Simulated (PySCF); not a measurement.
Ga(H)2(NMe2) (C2H8GaN), SMILES C[N](C)[GaH2].

Coordinates come from a ωB97X-D3(BJ)/def2-SVP optimisation. The structure was generated by enumeration; whether it is a known compound was not checked.

Two levels are set side by side: PBE/def2-TZVP (PySCF) and PBE0/def2-TZVP (PySCF). Same geometry, gas phase. Differences are taken from unrounded values.

```
quantity                      PBE0
---------------------------  -----
orbital gap (eV)              5.54
highest occupied level (eV)  -6.36
lowest empty level (eV)      -0.82
dipole moment (D)             0.80
mean polarisability (bohr³)   65.3
```

### Question
What does PBE give, and how far is it from PBE0? (An estimate is asked for; the answer gives what the named calculation found.)

### Answer

```json
[
 {"quantity": "orbital gap (eV)", "PBE": "3.64", "PBE minus PBE0": "-1.90"},
 {"quantity": "highest occupied level (eV)", "PBE": "-5.21", "PBE minus PBE0": "1.15"},
 {"quantity": "lowest empty level (eV)", "PBE": "-1.57", "PBE minus PBE0": "-0.75"},
 {"quantity": "dipole moment (D)", "PBE": "1.02", "PBE minus PBE0": "0.22"},
 {"quantity": "mean polarisability (bohr³)", "PBE": "68.8", "PBE minus PBE0": "3.4"}
]
```

PBE's occupied levels lie high since its potential decays too fast outside the molecule; exact exchange lowers them and widens the gap. Loosely held outer electrons make PBE densities more polarisable. Differences between two approximate levels are no errors against the true value.

Rough cost on one machine, each run with all the roots and properties that it gave: PBE0 against PBE within a factor of 2.
